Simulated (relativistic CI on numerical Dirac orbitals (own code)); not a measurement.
## Calculated levels, Es16+

Computed by Dirac-Coulomb-Breit CI, KLI orbitals optimised for each configuration, QED by a radiative potential, unscaled Slater integrals (own radial code, finite nucleus).

CI space (outside the closed core [Xe] 4f14): 5d¹⁰5f³6s², 5d¹⁰5f²6s²6p, 5d¹⁰5f³6s6p, 5d¹⁰5f⁵, 5d¹⁰5f⁴6s, 5d¹⁰5f²6s6p², 5d¹⁰5f⁴6p, 5d¹⁰5f³6s6d, 5d¹⁰5f6s²6p6d, 5d¹⁰5f²6s²5g, 5d¹⁰5f²6s²6d, 5d⁹5f⁴6s², 5d¹⁰5f6s²6p7s, 5d¹⁰5f³6s6f, 5d¹⁰5f6s²5g6p, 5d¹⁰5f²6s²7s, 5d¹⁰5f⁴6d, 5d¹⁰5f²6s²6f, 5d¹⁰5f²6s²7p, 5d¹⁰5f⁴7s, 5d¹⁰5f³6s7s, 5d¹⁰5f6s²6p6g, 5d¹⁰5f²6s²8s, 5d¹⁰5f6s²6f7s, 5d¹⁰5f6s²6p², 5d¹⁰6s²6p³, 5d¹⁰5f6s6p³, 5d¹⁰5f6s6p²6d, 5d¹⁰6s²5g6p², 5d¹⁰6s²6p²6d, 5d¹⁰5f6s²6d², 5d¹⁰6s²6p6d², 5d¹⁰5f6s6p6d², 5d¹⁰5f6s6d³, 5d¹⁰6s²5g6d², 5d¹⁰6s²6d³, 5d¹⁰5f6s²7s², 5d¹⁰6s²6p7s², 5d¹⁰5f6s6p7s², 5d¹⁰5f6s6d7s², 5d¹⁰6s²5g7s², 5d¹⁰6s²6d7s², 5d¹⁰5f³7s², 5d¹⁰5f²6p7s², 5d¹⁰5f²5g7s², 5d¹⁰5f²6d7s². Double excitations out of closed p, d and f shells are left out; levels of such configurations are missing from the list, as are those of other unlisted configurations, and high levels can miss mixing partners.

```csv
No.,Configuration,Term,J,E (cm⁻¹),%,Landé g,jj configuration (%)
1,5d¹⁰5f²6s²6p,⁴I°,9/2,0.0,55,0.810,5f5/2^2 6p1/2 (90)
2,5d¹⁰5f²6s²6p,⁴G°,5/2,5191.4,20,0.804,5f5/2 6p1/2^2 (50)
3,5d¹⁰5f³6s²,⁴I°,9/2,13331.0,64,0.808,5f5/2^3 (79)
4,5d¹⁰5f²6s²6p,²D°,3/2,13659.0,29,0.797,5f5/2^2 6p1/2 (62)
5,5d¹⁰5f²6s²6p,²G°,7/2,15582.7,37,0.852,5f5/2^2 6p1/2 (94)
6,5d¹⁰5f²6s²6p,⁴G°,5/2,22283.0,42,0.760,5f5/2^2 6p1/2 (44)
7,5d¹⁰5f²6s²6p,⁴I°,11/2,24379.2,35,0.997,5f5/2 5f7/2 6p1/2 (66)
8,5d¹⁰5f²6s²6p,⁴H°,9/2,28315.3,25,1.029,5f5/2 5f7/2 6p1/2 (93)
9,5d¹⁰5f²6s²6p,²G°,7/2,28343.7,22,1.059,5f5/2 5f7/2 6p1/2 (79)
10,5d¹⁰5f³6s²,⁴I°,11/2,31529.9,65,0.979,5f5/2^2 5f7/2 (64)
11,5d¹⁰5f²6s²6p,⁴G°,7/2,32583.5,27,1.051,5f5/2 5f7/2 6p1/2 (52)
12,5d¹⁰5f²6s²6p,⁴F°,5/2,32612.8,26,1.127,5f5/2 5f7/2 6p1/2 (72)
13,5d¹⁰5f²6s²6p,⁴G°,9/2,33258.3,18,1.021,5f5/2 5f7/2 6p1/2 (55)
14,5d¹⁰5f³6s²,⁴S°,3/2,34724.3,27,1.380,5f5/2 5f7/2 6p1/2 (41)
15,5d¹⁰5f³6s²,⁴I°,13/2,39967.7,59,1.061,5f5/2^2 5f7/2 (49)
16,5d¹⁰5f³6s²,⁴F°,3/2,41914.3,65,0.630,5f5/2^2 5f7/2 (45)
17,5d¹⁰5f²6s²6p,⁴G°,11/2,42585.6,38,1.152,5f5/2 5f7/2 6p1/2 (41)
18,5d¹⁰5f³6s²,⁴F°,5/2,45926.8,35,0.922,5f5/2^3 (53)
19,5d¹⁰5f²6s²6p,²I°,13/2,46448.4,30,1.101,5f5/2 5f7/2 6p1/2 (45)
20,5d¹⁰5f³6s²,²G°,7/2,47305.9,23,1.100,5f5/2^2 5f7/2 (41)
21,5d¹⁰5f²6s²6p,⁴D°,1/2,48081.0,49,0.632,5f5/2^2 6p1/2 (78)
22,5d¹⁰5f³6s²,²G°,9/2,48105.4,29,1.053,5f5/2^2 5f7/2 (43)
23,5d¹⁰5f²6s²6p,²D°,5/2,51044.3,21,1.105,5f5/2 5f7/2 6p1/2 (62)
24,5d¹⁰5f³6s²,⁴G°,5/2,51330.5,54,0.785,5f5/2^2 5f7/2 (72)
25,5d¹⁰5f³6s²,⁴I°,15/2,51487.1,64,1.143,5f5/2^2 5f7/2 (45)
26,5d¹⁰5f³6s²,⁴F°,7/2,51758.5,25,1.188,5f5/2^2 5f7/2 (32)
27,5d¹⁰5f²6s²6p,⁴D°,3/2,52996.8,41,1.159,5f5/2 5f7/2 6p1/2 (77)
28,5d¹⁰5f³6s²,²K°,13/2,54409.3,37,1.018,5f5/2 5f7/2^2 (45)
29,5d¹⁰5f³6s²,²H°,9/2,55600.6,37,1.037,5f5/2 5f7/2^2 (47)
30,5d¹⁰5f²6s²6p,⁴P°,1/2,55743.1,41,1.586,5f5/2 5f7/2 6p1/2 (90)
31,5d¹⁰5f³6s²,⁴G°,7/2,57592.1,67,1.034,5f5/2^2 5f7/2 (77)
32,5d¹⁰5f²6s²6p,²H°,11/2,59674.4,29,1.050,5f7/2^2 6p1/2 (49)
33,5d¹⁰5f³6s²,⁴S°,3/2,60472.2,36,1.351,5f5/2 5f7/2^2 (57)
34,5d¹⁰5f²6s²6p,²F°,7/2,61379.7,24,1.147,5f7/2^2 6p1/2 (70)
35,5d¹⁰5f³6s²,²P°,1/2,63218.9,54,0.601,5f5/2^2 5f7/2 (75)
36,5d¹⁰5f³6s²,²D°,5/2,65286.0,37,1.064,5f5/2 5f7/2^2 (41)
37,5d¹⁰5f³6s²,⁴D°,3/2,65338.4,36,1.052,5f5/2^2 5f7/2 (52)
38,5d¹⁰5f³6s²,⁴G°,9/2,65359.7,42,1.189,5f5/2 5f7/2^2 (46)
39,5d¹⁰5f³6s²,²H°,11/2,67383.8,60,1.120,5f5/2 5f7/2^2 (74)
40,5d¹⁰5f³6s²,²G°,7/2,68701.6,51,1.014,5f5/2 5f7/2^2 (89)
41,5d¹⁰5f³6s²,²L°,15/2,69472.1,51,1.039,5f5/2^2 5f7/2 (52)
42,5d¹⁰5f³6s²,⁴G°,9/2,71668.7,39,1.142,5f5/2 5f7/2^2 (62)
43,5d¹⁰5f³6s²,²K°,13/2,72878.6,43,0.977,5f5/2 5f7/2^2 (37)
44,5d¹⁰5f³6s²,⁴D°,5/2,76437.2,48,1.254,5f5/2^2 5f7/2 (44)
45,5d¹⁰5f³6s²,⁴G°,11/2,77639.0,43,1.157,5f5/2 5f7/2^2 (41)
```

Energies count from the lowest computed level; ° marks odd parity. Filled j subshells are mostly left out of the jj labels.

The mean weight of the leading LS term, summed over parents, in these 45 levels is 40 %, and that of the leading jj configuration (from the same eigenvectors) 59 %, so jj coupling describes them better and the LS labels are nominal.

At this charge transitions that keep the count of f electrons are usually good to a few per cent. Terms inside the open d or f shell come out 10 to 20 % too wide with unscaled integrals. Levels that differ in their count of f electrons can be misplaced by several ten thousand cm⁻¹, since the correlation energy of f electrons is missing or only estimated; rates across such gaps can be off by orders of magnitude. The computed lowest level isn't the tabulated ground level, which NIST ASD gives as 5f3 °; for such ions that label comes from theory and may be the wrong one.

LS names give the leading component of a level, which can be under half, so a name can repeat, a term be missing and a line seem to break the LS rules.

Time and hardware: the run behind this took 12 s on one thread of Arm Neoverse V2. The host was shared, so the time is rough.
